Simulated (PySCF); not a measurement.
**Dipole response of Rn (radon, neutral)**

[Rn], closed-shell 1S. All numbers are calculated (PySCF 2.14, a scalar-relativistic core potential, in aug-cc-pV5Z-PP with ECP60MDF (8s8p6d4f3g2h, 139 functions)). Coupled (time-dependent) response in atomic units; α is the mean over directions.

| method | mean α (bohr³) | C₆ (like pair) | S(−4) |
| --- | --- | --- | --- |
| UHF | 32.82 | 398.6 | 177.4 |
| PBE | 35.73 | 440.1 | 231.1 |

S(−4) is the Cauchy moment in α(ω) = α(0) + S(−4) ω² + …

Reference α: 35 ± 2 bohr³ (recommended; Schwerdtfeger and Nagle, table of static dipole polarizabilities (2023 update)). Published C₆: 408.0 (Gould and Bucko (2016)).

α(iu) at UHF:

```tsv
u (hartree)	α(iu) (bohr³)
0	32.82
0.0500	32.39
0.100	31.17
0.200	27.28
0.300	22.90
0.500	15.75
0.750	10.32
1.00	7.260
1.50	4.240
2.00	2.856
3.00	1.612
5.00	0.7418
```

Energies and moments cover only the electrons outside the core potential. Spin-orbit coupling, which splits the p, d and f shells strongly at this Z, is absent.
